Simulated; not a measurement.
Species: Bi3+. Configuration: [Xe] 4f14 5d9 6s2 6p1 (not the ground configuration).

Calculated with a radial shooting solver on a logarithmic mesh with Libxc functionals: scalar-relativistic Kohn-Sham, MS2 meta-GGA, spin-polarised, spherical densities, finite nucleus; open shells are filled with parallel spins first (spin-orbit coupling, left out, can overturn this in heavy ions); meta-GGA in the generalised Kohn-Sham scheme; Fermi nuclear charge, rms radius 5.5211 fm.

Energy parts (eV):
| part | energy |
|---|---|
| total | -585616.21 |
| kinetic | 663805.92 |
| electron-nucleus | -1460754.53 |
| Hartree | 221997.83 |
| exchange-correlation | -10665.43 |

Orbitals (lengths in bohr, moments of r in powers of bohr; r(max) is where P^2 peaks; r(90%) holds 90 % of the orbital's charge):
[
 {"orbital": "1s up", "occ.": "1", "eigenvalue (eV)": "-90712.30", "r(90%)": "0.0290", "<r^4>": "3.328e-07", "r(max)": "0.009656"},
 {"orbital": "1s down", "occ.": "1", "eigenvalue (eV)": "-90712.28", "r(90%)": "0.0290", "<r^4>": "3.328e-07", "r(max)": "0.009656"},
 {"orbital": "2s up", "occ.": "1", "eigenvalue (eV)": "-16339.04", "r(90%)": "0.103", "<r^4>": "0.00004773", "r(max)": "0.05616"},
 {"orbital": "2s down", "occ.": "1", "eigenvalue (eV)": "-16338.95", "r(90%)": "0.103", "<r^4>": "0.00004773", "r(max)": "0.05616"},
 {"orbital": "2p up", "occ.": "3", "eigenvalue (eV)": "-13979.50", "r(90%)": "0.0988", "<r^4>": "0.00003999", "r(max)": "0.04691"},
 {"orbital": "2p down", "occ.": "3", "eigenvalue (eV)": "-13979.40", "r(90%)": "0.0988", "<r^4>": "0.00003999", "r(max)": "0.04691"},
 {"orbital": "3s up", "occ.": "1", "eigenvalue (eV)": "-3976.152", "r(90%)": "0.252", "<r^4>": "0.001705", "r(max)": "0.1583"},
 {"orbital": "3s down", "occ.": "1", "eigenvalue (eV)": "-3976.130", "r(90%)": "0.252", "<r^4>": "0.001705", "r(max)": "0.1583"},
 {"orbital": "3p up", "occ.": "3", "eigenvalue (eV)": "-3300.114", "r(90%)": "0.260", "<r^4>": "0.001918", "r(max)": "0.1587"},
 {"orbital": "3p down", "occ.": "3", "eigenvalue (eV)": "-3300.069", "r(90%)": "0.260", "<r^4>": "0.001918", "r(max)": "0.1587"},
 {"orbital": "3d up", "occ.": "5", "eigenvalue (eV)": "-2621.076", "r(90%)": "0.244", "<r^4>": "0.001476", "r(max)": "0.1295"},
 {"orbital": "3d down", "occ.": "5", "eigenvalue (eV)": "-2620.976", "r(90%)": "0.244", "<r^4>": "0.001476", "r(max)": "0.1295"},
 {"orbital": "4s up", "occ.": "1", "eigenvalue (eV)": "-943.1043", "r(90%)": "0.539", "<r^4>": "0.03683", "r(max)": "0.3558"},
 {"orbital": "4s down", "occ.": "1", "eigenvalue (eV)": "-942.9388", "r(90%)": "0.539", "<r^4>": "0.03683", "r(max)": "0.3559"},
 {"orbital": "4p up", "occ.": "3", "eigenvalue (eV)": "-721.1024", "r(90%)": "0.582", "<r^4>": "0.04958", "r(max)": "0.3757"},
 {"orbital": "4p down", "occ.": "3", "eigenvalue (eV)": "-720.9577", "r(90%)": "0.582", "<r^4>": "0.04956", "r(max)": "0.3757"},
 {"orbital": "4d up", "occ.": "5", "eigenvalue (eV)": "-466.8930", "r(90%)": "0.628", "<r^4>": "0.06628", "r(max)": "0.3814"},
 {"orbital": "4d down", "occ.": "5", "eigenvalue (eV)": "-466.7291", "r(90%)": "0.627", "<r^4>": "0.06620", "r(max)": "0.3814"},
 {"orbital": "5s up", "occ.": "1", "eigenvalue (eV)": "-193.0781", "r(90%)": "1.18", "<r^4>": "0.8498", "r(max)": "0.7707"},
 {"orbital": "5s down", "occ.": "1", "eigenvalue (eV)": "-192.1596", "r(90%)": "1.18", "<r^4>": "0.8465", "r(max)": "0.7700"},
 {"orbital": "4f up", "occ.": "7", "eigenvalue (eV)": "-187.8756", "r(90%)": "0.697", "<r^4>": "0.1037", "r(max)": "0.3423"},
 {"orbital": "4f down", "occ.": "7", "eigenvalue (eV)": "-187.6819", "r(90%)": "0.697", "<r^4>": "0.1032", "r(max)": "0.3423"},
 {"orbital": "5p up", "occ.": "3", "eigenvalue (eV)": "-130.9427", "r(90%)": "1.35", "<r^4>": "1.466", "r(max)": "0.8592"},
 {"orbital": "5p down", "occ.": "3", "eigenvalue (eV)": "-129.9200", "r(90%)": "1.35", "<r^4>": "1.461", "r(max)": "0.8584"},
 {"orbital": "5d up", "occ.": "5", "eigenvalue (eV)": "-60.5606", "r(90%)": "1.78", "<r^4>": "4.314", "r(max)": "1.021"},
 {"orbital": "5d down", "occ.": "4", "eigenvalue (eV)": "-59.4998", "r(90%)": "1.77", "<r^4>": "4.284", "r(max)": "1.020"},
 {"orbital": "6s up", "occ.": "1", "eigenvalue (eV)": "-43.0769", "r(90%)": "2.81", "<r^4>": "26.97", "r(max)": "1.788"},
 {"orbital": "6s down", "occ.": "1", "eigenvalue (eV)": "-41.9153", "r(90%)": "2.81", "<r^4>": "26.89", "r(max)": "1.782"},
 {"orbital": "6p up", "occ.": "1", "eigenvalue (eV)": "-30.0493", "r(90%)": "3.42", "<r^4>": "59.25", "r(max)": "2.154"},
 {"orbital": "6p down", "occ.": "0", "eigenvalue (eV)": "-28.8198", "r(90%)": "3.44", "<r^4>": "60.38", "r(max)": "2.149"},
 {"orbital": "6d up", "occ.": "0", "eigenvalue (eV)": "-16.5548", "r(90%)": "4.91", "<r^4>": "247.2", "r(max)": "3.043"},
 {"orbital": "7s up", "occ.": "0", "eigenvalue (eV)": "-16.5127", "r(90%)": "5.77", "<r^4>": "490.8", "r(max)": "3.959"},
 {"orbital": "6d down", "occ.": "0", "eigenvalue (eV)": "-15.5070", "r(90%)": "5.01", "<r^4>": "269.1", "r(max)": "3.091"},
 {"orbital": "5f up", "occ.": "0", "eigenvalue (eV)": "-12.4513", "r(90%)": "4.90", "<r^4>": "233.9", "r(max)": "2.541"}
]

The highest occupied level is 6p up at -30.049 eV. Summed over all electrons, <r^2> = 44.65 bohr^2, which gives a Langevin (diamagnetic) susceptibility term of -35.4 x 10^-6 cm^3/mol. Spin moment in Bohr magnetons: 2.

Cost: the calculation behind this took 0.37 s on one thread (processor not recorded).
